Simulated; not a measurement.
Ca (SMILES [Ca]), singlet.

Input for the program:
Input:
```yaml
crystal:
  periodic: [false, false, false]
  atoms:
    - {symbol: Ca, position_ang: [0.00000000, 0.00000000, 0.00000000]}
basis:
  gaussian:
    orbitals: cc-pVTZ
hamiltonian:
  xc: pbe0
accuracy: high
```

**Question.** What does this run give for the total energy, number of basis functions?

**Answer.** 
```yaml
total_energy: -677.3873 Eh
number_of_basis_functions: 43
```
